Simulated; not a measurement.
# Abstraction of Br: CHBr2Cl + CH2F → CHBrCl + CH2BrF

Species: CHBr2Cl (chlorodibromomethane) `ClC(Br)Br`, singlet; CH2F `[CH2]F`, doublet; CHBrCl `Cl[CH]Br`, doublet; CH2BrF (bromofluoromethane) `FCBr`, singlet. A radical takes Br: the energy is the difference in strength between two C–Br bonds in different surroundings.

Shapes, held fixed at every level: PBE0-D4/def2-TZVP. Programs: an electronic-structure code. The zero-point and thermal change to 298 K, harmonic and unscaled (PBE0-D4/def2-TZVP), is +4.2 kJ/mol.

(1) Estimate ΔH(298 K) of this reaction.

Results:

(1) The highest level, CCSD(T)/def2-TZVPP, gives ΔH(298 K) = -42.1 kJ/mol; the levels span -50.2 to -30.9. The column of differences is taken from that level and isn't an error. No measured value is set beside it here. Open shells run unrestricted. Relativity is left out for Br. Outer-core shells of Br are correlated, in sets that cover them unevenly.

```
                level                    kind  ΔH(298 K) (kJ/mol)  less CCSD(T)/def2-TZVPP
         MP2/def2-SVP     perturbation theory               -32.0                    +10.1
       MP2/def2-TZVPP     perturbation theory               -30.9                    +11.2
          HF/def2-SVP            Hartree–Fock               -50.2                     -8.1
   PBE0-D4/def2-TZVPP           global hybrid               -47.8                     -5.7
r2SCAN0-D4/def2-TZVPP           global hybrid               -48.9                     -6.8
   wB97M-V/def2-TZVPP  range-separated hybrid               -43.9                     -1.8
   wB97X-V/def2-TZVPP  range-separated hybrid               -47.5                     -5.4
   CCSD(T)/def2-TZVPP   coupled cluster or CI               -42.1                      0.0
```

Cost: 28 timed runs behind this (inputs of 4 to 5 atoms) took 0.6 to 87 s of wall time each (median 4.2 s), on 2 to 4 threads of Arm Neoverse V1 (where recorded). Of these: CCSD(T)/def2-SVP single point (4 runs), 0.6 to 5 s each; r2SCAN0-D4/def2-TZVPP single point (4 runs), 1.5 to 7 s each; wB97M-V/def2-TZVPP single point (4 runs), 2.9 to 14 s each; PBE0-D4/def2-TZVP vibrational analysis (4 runs), 8 to 70 s each. This isn't a like-for-like benchmark. Some hosts were shared, and the program was a development build.
